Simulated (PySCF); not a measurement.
Orbital levels and atomic charges: [C29H35]-

System: [C29H35]- (nanocrystal C defect).

Cartesian coordinates (Å):
```
  1 C     0.898   -2.401   -1.432
  2 C    -1.592   -2.373   -1.514
  3 C    -0.395   -3.075    0.603
  4 C    -0.378   -3.093   -0.942
  5 C     0.867   -2.372    1.110
  6 C    -1.616   -2.343    1.139
  7 C     0.825    3.410    0.587
  8 C     0.890    3.414   -0.968
  9 C     0.887    1.973   -1.475
 10 C    -1.697    3.436    0.719
 11 C    -0.382    1.269    0.577
 12 C    -0.354    1.229   -0.978
 13 C    -0.346   -0.221   -1.461
 14 C     0.883   -0.918    0.601
 15 C     0.909   -0.940   -0.945
 16 C    -2.938    1.258    0.725
 17 C    -1.640   -0.921    0.573
 18 C    -1.602   -0.947   -0.972
 19 C    -0.410    4.155    1.101
 20 C     0.836    1.995    1.170
 21 C    -1.643    1.965    1.125
 22 C    -0.389   -0.187    1.069
 23 C    -2.895   -0.216    1.101
 24 C     2.078   -3.171    0.628
 25 C     2.094   -3.195   -0.906
 26 C     2.066    1.277    0.617
 27 C     2.119    1.242   -0.946
 28 C     2.122   -0.182   -1.491
 29 C     2.075   -0.146    1.169
 30 H     0.915   -2.413   -2.530
 31 H    -1.522   -2.352   -2.607
 32 H    -2.514   -2.900   -1.259
 33 H    -0.400   -4.107    0.983
 34 H    -0.373   -4.133   -1.300
 35 H     0.859   -2.360    2.206
 36 H    -2.537   -2.881    0.894
 37 H    -1.554   -2.293    2.230
 38 H     1.709    3.948    0.965
 39 H     0.047    3.960   -1.404
 40 H     1.806    3.906   -1.315
 41 H     0.901    1.969   -2.579
 42 H    -1.856    3.513   -0.360
 43 H    -2.556    3.921    1.202
 44 H    -1.237    1.722   -1.406
 45 H    -0.334   -0.239   -2.563
 46 H    -3.099    1.366   -0.350
 47 H    -3.791    1.736    1.223
 48 H    -2.483   -0.433   -1.373
 49 H    -0.437    5.186    0.721
 50 H    -0.344    4.200    2.191
 51 H    -1.555    1.930    2.218
 52 H    -0.390   -0.174    2.165
 53 H    -3.791   -0.728    0.727
 54 H    -2.901   -0.299    2.192
 55 H     2.998   -2.737    1.021
 56 H     2.008   -4.189    1.025
 57 H     3.025   -2.780   -1.293
 58 H     2.023   -4.223   -1.275
 59 H     2.968    1.793    0.979
 60 H     3.021    1.759   -1.308
 61 H     2.072   -0.166   -2.589
 62 H     3.055   -0.678   -1.220
 63 H     3.020   -0.648    0.944
 64 H     1.977   -0.095    2.257
```

Method: PBE0/def2-SVP, gas phase, PySCF, fitting set def2-universal-JFIT up to Ne and JKFIT beyond, grid level 1.

The highest orbital of this anion is unbound in the gas phase, so values hang on the basis.

Problem. Give the orbital energies near the gap.

Solution. 
| orbital | eV |
| --- | --- |
| HOMO-4 | -4.04 |
| HOMO-3 | -3.93 |
| HOMO-2 | -2.67 |
| HOMO-1 | -2.51 |
| HOMO | 1.05 |
| LUMO | 4.05 |
| LUMO+1 | 4.66 |
| LUMO+2 | 4.83 |
| LUMO+3 | 5.01 |

Problem. Give the partial charges of the non-hydrogen atoms.

Solution. 
```
atom  Mulliken    IAO  Hirshfeld
  C1     -0.02  -0.10      -0.03
  C2      0.25  -0.25      -0.08
  C3     -0.08  -0.11      -0.03
  C4     -0.13  -0.11      -0.03
  C5     -0.03  -0.10      -0.03
  C6      0.28  -0.25      -0.08
  C7     -0.13  -0.11      -0.05
  C8      0.19  -0.28      -0.09
  C9     -0.07  -0.09      -0.03
 C10      0.04  -0.24      -0.07
 C11     -0.28   0.01      -0.01
 C12      0.04  -0.13      -0.04
 C13      0.11  -0.10      -0.03
 C14     -0.34   0.01       0.02
 C15     -0.38   0.01       0.01
 C16      0.09  -0.25      -0.08
 C17     -0.43   0.02       0.02
 C18     -0.03  -0.11      -0.03
 C19      0.12  -0.24      -0.08
 C20     -0.19  -0.50      -0.27
 C21     -0.07  -0.10      -0.03
 C22      0.22  -0.11      -0.04
 C23      0.14  -0.24      -0.07
 C24      0.10  -0.26      -0.07
 C25      0.09  -0.25      -0.07
 C26     -0.07  -0.11      -0.05
 C27     -0.12  -0.13      -0.04
 C28      0.31  -0.25      -0.08
 C29      0.33  -0.24      -0.09
```

Timing: the PySCF run behind this (64 atoms in its input) needed 97 s of wall time on 4 threads of Arm Neoverse V1, with a peak memory of 3.4 GiB. The host was shared, so the time is rough.
